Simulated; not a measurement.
Reaction (formal exchange of groups at a B–C bond): `N=C([SiH3])BO` + `F[SiH](F)Cl` → `OB[Si](F)(F)Cl` + `N=C[SiH3]`

Program: an electronic-structure code. Geometries: PBE0-D4/def2-TZVP. ΔE: electronic, gas phase. CCSD(T)/CBS adds triple-zeta CCSD(T) − MP2 to the extrapolated MP2 energy (def2 sets, frozen cores). Functionals use def2-TZVPP. B3LYP here is the variant with VWN-RPA as its local correlation; programs differ in this. HSE06 is defined as in plane-wave codes. One conformer a species, not always the lowest.

Question: Is it downhill or uphill in electronic energy at CCSD(T)/CBS, and by how much? (Estimate.)

Answer: The calculation gave: Uphill: ΔE = +8.5 kcal/mol.

Question: What do these levels give: PBE0-D4, r2SCANh-D4, HSE06-D4, PBE-QIDH, PBE, PBE0, B3LYP, LC-ωPBE, RPA@PBE/def2-TZVPP, CCSD(T)/def2-SVP, CCSD(T)/def2-TZVPP, HF/CBS(def2)? (Estimate.)

Answer: the program gave: PBE0-D4 6.8, r2SCANh-D4 8.1, HSE06-D4 6.8, PBE-QIDH 8.3, PBE 6.0, PBE0 6.6, B3LYP 6.9, LC-ωPBE 6.5, RPA@PBE/def2-TZVPP 8.4, CCSD(T)/def2-SVP 8.6, CCSD(T)/def2-TZVPP 8.6, HF/CBS(def2) 8.5 kcal/mol.

Question: What do rigid-rotor, harmonic-oscillator terms from PBE0-D4/def2-TZVP frequencies (298.15 K, 1 bar) make of the CCSD(T)/CBS value? (Best estimate.)

Answer: Computed: ΔZPE = +0.4 kcal/mol, ΔH = +9.4 kcal/mol, ΔS = 13 J/(mol·K), ΔG = +8.4 kcal/mol. Modes under 50 cm⁻¹ make the entropy rough.

Largest T1 diagnostic among the species: 0.014.

Leaving LDA and LC-ωPBE aside and taking each functional with its dispersion term where it has one, the values, not all of them listed here, spread over 2.4 kcal/mol, from revPBE-D4 to ωB97M-V. LDA lies +1.9 kcal/mol from PBE without D4. From BLYP to BHLYP (50 % exact exchange), in def2-TZVPP and without D4, ΔE moves by +1.7 kcal/mol.

Wall-clock times of runs on species here (5 to 11 atoms): revPBE-D4/def2-TZVPP single point (4 runs), 1.2 to 2.5 s each; PBE-D4/def2-TZVPP single point (4 runs), 1.6 to 3 s each; CCSD(T)/def2-SVP single point (4 runs), 1 to 5.5 s each; B97M-V/def2-TZVPP single point (4 runs), 6 to 10 s each; PBE0-D4/def2-TZVP relaxation (4 runs), 26 to 45 s each; PBE0-D4/def2-TZVP vibrational analysis (4 runs), 52 s to 3 min each. They ran on 2 to 4 threads of Arm Neoverse V2 or virtual AMD Turin (where recorded). Some hosts were shared with other jobs. The program was a development build.
